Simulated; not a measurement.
The numbers below are computed, except where a source is named.
Question: Level of theory: non-relativistic Kohn-Sham, exchange-only LDA, spin-unpolarised, spherical densities, point nucleus (a radial shooting solver on a logarithmic mesh with Libxc functionals). Response by self-consistent Sternheimer equations with the Hartree and adiabatic exchange-only LDA kernel. For heavy and open-shell atoms this level of theory can miss by tens of per cent. Estimate the static dipole polarisabilities of Rf ([Rn] 5f14 6d2 7s2) and Be3+ (1s1) and the C6 coefficients of the three pairs.

Answer: alpha = 153.9 and 0.02023 bohr^3; C6 = 2481 (Rf-Rf), 0.8386 (Rf-Be3+), 0.001938 (Be3+-Be3+) hartree bohr^6.

Timing: of two timed runs behind this, the shorter needed 0.11 s of wall time and the longer 2.4 s, on one thread (processor not recorded).
